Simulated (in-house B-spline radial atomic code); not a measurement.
# RPA and G0W0 on r2SCAN: neutral francium

Configuration [Rn] 7s1, highest spin, mean-field start r2SCAN. Computed with a B-spline radial code for spherical atoms: all electrons, scalar-relativistic (spin-free one-electron X2C), finite nucleus, each spin shell either full or empty, empty states to l = 9 with an (l + 1/2)⁻⁴ tail; G0W0 by contour deformation at full frequency.

Without the two-electron picture change, the correlation of inner shells comes somewhat too large for so heavy an element.

RPA overbinds a lone outer s electron by self-correlation, and G0W0 tends to as well.

Command:
```bash
python run_gw.py task.json out
```
Settings (radii: box in bohr, nucleus in fm):
```
Z                        87
electrons                87
configuration            [Rn] 7s1
hamiltonian              x2c
method                   r2scan
lmax                     9
rms_radius               5.6951
spin_polarised           True
box_radius               40
intervals                72
ion_configuration        [Xe] 4f14 5d10 6s2 6p6
```

Run time, properties included: 16 s on 1 thread of Intel(R) Xeon(R) Platinum 8488C, with other jobs on the host.

Energies (hartree):

```tsv
term	value
mean-field total	-24265.23394
Hartree-Fock functional on these orbitals	-24258.56424
direct second order	-8.7235
second-order exchange	2.1504
SOSEX correction	2.027
```

Q: What is the RPA correlation energy, and what remains with SOSEX?

A: RPA gives -7.6794 hartree (-2.4 eV per electron); RPA + SOSEX gives -5.6524, and the second-order doubles -6.5731 hartree (no singles). RPA lacks exchange-type terms and so overcorrelates at short range.

Quasi-particle levels (eV):

```json
{"level": "7s up", "occupied": "yes", "mean field": "-2.420", "Σx - vxc": "-1.17", "Σc": "?", "QP weight": "?", "G0W0": "?"}
```

G0W0 = mean field + (Σx - vxc) + Σc, with Σc (partial-wave tail included) taken at the quasi-particle energy. Only the outer levels were computed. Levels of low weight are left out.

Q: Where does G0W0 put 7s up?

A: At -4.235 eV, with Σc = -0.65 eV and a quasi-particle weight of 0.756. The tabulated removal energy is 4.073 eV (NIST, measured); the calculation leaves out spin-orbit coupling, Breit and QED terms, and what these don't explain is the method's own error.

Q: What does it cost to remove one electron (to [Xe] 4f14 5d10 6s2 6p6) by differences of total energies, each species on its own start (correlation terms add to the Hartree-Fock functional)?

A: r2SCAN 3.929 eV, Hartree-Fock functional 3.546 eV, + RPA 4.384 eV, + RPA + SOSEX 3.982 eV, + second order 4.406 eV. Tabulated: 4.073 eV (NIST, measured); the calculation leaves out spin-orbit coupling, Breit and QED terms, and what these don't explain is the method's own error.
